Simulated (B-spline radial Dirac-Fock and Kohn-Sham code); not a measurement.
These are calculated numbers from a radial finite-basis atomic code; the model is a relativistic central-field model (Hartree-Slater potential of the initial state, Latter tail, multipole expansion of the photon field, Dirac-Fock thresholds). Kinetic energies are from the vacuum level. Open shells are spread statistically over j, without multiplet splitting. Without correlation, outer binding energies are uncertain by a few eV, most for open f shells.

**Question.** A free atom or ion in its tabulated ground configuration is ionised with 704 eV photons and gives these photoelectron lines. Identify it and assign the lines.

```
kinetic energy (eV)  relative cross section
              206.9                    17.9
              297.0                    23.8
              312.7                    49.8
              471.4                    68.1
              474.2                   100.0
              615.9                     3.7
              643.5                     3.8
              645.6                     7.7
              680.5                     1.4
              680.7                     2.0
```

**Answer.** Nb²⁺, [Kr] 4d3. Binding energies are hν less the kinetic energy: 3s 497.1 eV, 3p1/2 407.0 eV, 3p3/2 391.3 eV, 3d3/2 232.6 eV, 3d5/2 229.8 eV, 4s 88.06 eV, 4p1/2 60.52 eV, 4p3/2 58.38 eV, 4d3/2 23.52 eV, 4d5/2 23.35 eV.

**Question.** A free atom or ion in its tabulated ground configuration is ionised with 2340 eV photons and gives these photoelectron lines. Identify it and assign the lines.

| kinetic energy (eV) | relative cross section |
| --- | --- |
| 768.9 | 23.8 |
| 938.5 | 33.3 |
| 1034.7 | 68.1 |
| 1327.5 | 70.2 |
| 1347.6 | 100.0 |
| 1967.7 | 6.6 |
| 2033.3 | 7.7 |
| 2054.3 | 15.1 |
| 2164.4 | 10.9 |
| 2168.1 | 15.5 |
| 2249.0 | 1.3 |
| 2270.6 | 1.4 |
| 2274.2 | 2.6 |

**Answer.** Pr⁴⁺, [Xe] 4f1. Binding energies are hν less the kinetic energy: 3s 1571.1 eV, 3p1/2 1401.5 eV, 3p3/2 1305.3 eV, 3d3/2 1012.5 eV, 3d5/2 992.4 eV, 4s 372.3 eV, 4p1/2 306.7 eV, 4p3/2 285.7 eV, 4d3/2 175.6 eV, 4d5/2 171.9 eV, 5s 91.02 eV, 5p1/2 69.39 eV, 5p3/2 65.82 eV.

**Question.** A free atom or ion in its tabulated ground configuration is ionised with 1100 eV photons and gives these photoelectron lines. Identify it and assign the lines.

```csv
kinetic energy (eV),relative cross section
248.4,13.7
364.5,13.6
455.4,42.3
645.9,58.8
662.8,87.9
879.1,3.7
907.7,78.1
911.0,100.0
920.6,3.4
937.2,8.9
991.8,2.5
993.9,3.7
```

**Answer.** Pt⁷⁺, [Xe] 4f14 5d3. Binding energies are hν less the kinetic energy: 4s 851.6 eV, 4p1/2 735.5 eV, 4p3/2 644.6 eV, 4d3/2 454.1 eV, 4d5/2 437.2 eV, 5s 220.9 eV, 4f5/2 192.3 eV, 4f7/2 189.0 eV, 5p1/2 179.4 eV, 5p3/2 162.8 eV, 5d3/2 108.2 eV, 5d5/2 106.1 eV.

**Question.** A free atom or ion in its tabulated ground configuration is ionised with 7900 eV photons and gives these photoelectron lines. Identify it and assign the lines.

```
kinetic energy (eV)  relative cross section
             2691.6                    28.5
             3045.3                    42.4
             3829.4                    86.1
             4390.0                    76.8
             4548.6                   100.0
             6546.8                     9.1
             6705.5                    11.7
             6909.3                    21.9
             7164.1                    15.7
             7201.7                    20.4
             7538.1                     3.3
             7547.4                     4.0
             7584.6                     2.4
             7647.1                     2.8
             7693.2                     5.0
             7787.7                     2.9
             7794.6                     3.7
             7836.1                    0.49
             7855.8                    0.49
             7863.6                    0.83
             7883.2                   0.030
             7883.5                   0.038
```

**Answer.** Th²⁺, [Rn] 5f1 6d1. Binding energies are hν less the kinetic energy: 3s 5208.4 eV, 3p1/2 4854.7 eV, 3p3/2 4070.6 eV, 3d3/2 3510.0 eV, 3d5/2 3351.4 eV, 4s 1353.2 eV, 4p1/2 1194.5 eV, 4p3/2 990.7 eV, 4d3/2 735.9 eV, 4d5/2 698.3 eV, 4f5/2 361.9 eV, 4f7/2 352.6 eV, 5s 315.4 eV, 5p1/2 252.9 eV, 5p3/2 206.8 eV, 5d3/2 112.3 eV, 5d5/2 105.4 eV, 6s 63.85 eV, 6p1/2 44.24 eV, 6p3/2 36.35 eV, 6d3/2 16.82 eV, 6d5/2 16.47 eV.

Timing: of two of the runs behind this, the shorter needed 6.4 s of wall time and the longer 10 s, on one thread of Arm Neoverse N1 or Arm Neoverse V1. The hosts were shared, so the times are rough.
